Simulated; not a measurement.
Reactions of C2H9AlSi, SMILES `C[SiH2][CH2][AlH2]`.

Calculated with an electronic-structure code (gas phase, PBE0-D4/def2-TZVP geometries, no zero-point term in ΔE). CBS: MP2 limit from def2 TZ/QZ plus the TZ coupled-cluster correction, frozen cores. This one scheme is used for every species, atoms too. Functionals use def2-TZVPP. B3LYP here is the variant with VWN-RPA as its local correlation; programs differ in this. No spin–orbit coupling; open shells (•) take unrestricted orbitals. Spin–orbit coupling would lower the free atoms: a little for Al, C, Si. Elements past krypton have def2 core potentials. Bonds to Ge, Sb, Te are less sure, by a few kJ/mol each and by 10 to 20 or more in all where they break to atoms, as the def2 sets lack core-valence functions. Scalar relativity is left out up to krypton. Each species was taken in one conformer, which may not be the lowest. Close contacts that the SMILES don't draw, and that count in the energies: Al···F 1.99 Å in `[F][Al]([F])[S][AlH2]`.

```tsv
reaction	MP2/CBS(def2) (kcal/mol)	B3LYP-D4 (kcal/mol)	CCSD(T)/CBS(def2) (kcal/mol)
`C[SiH2][CH2][AlH2]` + H–F → `F[SiH2][CH2][AlH2]` + CH₄	-34.6	-36.0	-34.6
`C[SiH2][CH2][AlH2]` + `[F][Al]([F])[SH]` → `[F][Al]([F])[S][AlH2]` + `C[SiH2]C`	-33.9	-31.2	-33.1
`C[SiH2][CH2][AlH2]` + `N[SiH2][S][GeH2][NH2]` → `C[SiH](N)[CH2][AlH2]` + `N[SiH2][S][GeH3]`	-8.5	-8.2	-8.6
`C[SiH2][CH2][AlH2]` + `C=NC[TeH]` → `C=N[SiH2]C` + `[AlH2][CH2]C[TeH]`	-6.2	-5.4	-6.0
`C[SiH2][CH2][AlH2]` + `N[SiH2]N` → `N[SiH2]N[CH2][AlH2]` + `C[SiH3]`	28.9	25.3	27.5
`C[SiH2][CH2][AlH2]` + `[SH][SbH2]` → `C[SiH2][S][SbH2]` + `[CH3][AlH2]`	-14.9	-13.3	-13.5
`C[SiH2][CH2][AlH2]` + `O[SiH3]` → `C[SiH2]O[SiH3]` + `[CH3][AlH2]`	-23.9	-25.3	-24.0
`C[SiH2][CH2][AlH2]` + `F[SiH3]` → `C[SiH2]C[SiH2]F` + `[AlH3]`	0.2	-0.6	-0.1
`C[SiH2][CH2][AlH2]` → Al• + 2 C• + 9 H• + Si•	1037.2	1035.8	1037.4
`C[SiH2][CH2][AlH2]` + `CC(F)CCl` → `C[CH](F)[AlH2]` + `C[SiH2]CCCl`	16.5	14.2	15.9
```

Largest T1 diagnostic: 0.018, for Al•.

Wall times of runs on species here (2 to 15 atoms): PBE0-D4/def2-TZVPP single point (27 runs), 0.15 to 11 s each on 2 to 4 threads, plus one NVIDIA H100 GPU for one of the runs; CCSD(T)/def2-TZVPP single point (27 runs), 0.25 s to 19 min each on 2 to 4 threads, plus one NVIDIA H100 GPU for 3 of the runs. They ran on various AMD EPYC, Arm Neoverse and Intel Xeon processors (where recorded). Some hosts and some GPUs were shared, and the program was a development build.
